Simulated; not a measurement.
Reactions of `CC[O][SbH][SiH3]`.

Computed with an electronic-structure code on PBE0-D4/def2-TZVP structures; ΔE is electronic, products minus reactants. CBS: MP2 limit from def2 TZ/QZ plus the TZ coupled-cluster correction, frozen cores. DFT in def2-TZVPP. B3LYP here is the variant with VWN-RPA as its local correlation; programs differ in this. Elements past krypton have def2 core potentials. For Ga, Sb, Sn outer-core shells are correlated without core-valence functions, which leaves a few kJ/mol of doubt a bond. Scalar relativity is left out up to krypton. Each species was taken in one conformer, which may not be the lowest.

```csv
reaction,CCSD(T)/CBS(def2) (eV)
`CC[O][SbH][SiH3]` + `[SiH3]SS` → `CCSS[SiH3]` + `[OH][SbH][SiH3]`,-0.54
`CC[O][SbH][SiH3]` + `C[O][Ga]([CH3])[SH]` → `CC[O][SbH][O]C` + `[CH3][Ga]([SiH3])[SH]`,?
`CC[O][SbH][SiH3]` + `C=[CH][SnH3]` → `C=[CH][SnH2][CH3]` + `C[O][SbH][SiH3]`,-0.18
`CC[O][SbH][SiH3]` + `C#CS[SiH3]` → `[SiH3][S][SbH][SiH3]` + `C#COCC`,-0.19
`CC[O][SbH][SiH3]` + `CN[SiH3]` → `CN(C)[SiH3]` + `C[O][SbH][SiH3]`,?
`CC[O][SbH][SiH3]` + `[BH2][GaH][OH]` → `[BH2][GaH][O]CC` + `[OH][SbH][SiH3]`,0.02
```

Question: Fill in the missing values. (An estimate is asked.)

Answer: The calculation gave: `CC[O][SbH][SiH3]` + `C[O][Ga]([CH3])[SH]` → `CC[O][SbH][O]C` + `[CH3][Ga]([SiH3])[SH]`: +0.32 eV; `CC[O][SbH][SiH3]` + `CN[SiH3]` → `CN(C)[SiH3]` + `C[O][SbH][SiH3]`: +0.45 eV.

Largest T1 diagnostic: 0.015, for `[BH2][GaH][OH]`.

Wall-clock times of runs on species here (7 to 15 atoms): PBE0-D4/def2-TZVPP single point (17 runs), 1.4 to 18 s each on 2 to 4 threads, plus one NVIDIA H100 GPU for 4 of the runs; PBE0-D4/def2-TZVP vibrational analysis (12 runs), 55 s to 9.5 min each on 2 to 4 threads, plus one NVIDIA H100 GPU for one of the runs. They ran on various AMD EPYC, Arm Neoverse and Intel Xeon processors (where recorded). Some hosts and some GPUs were shared, and the program was a development build.
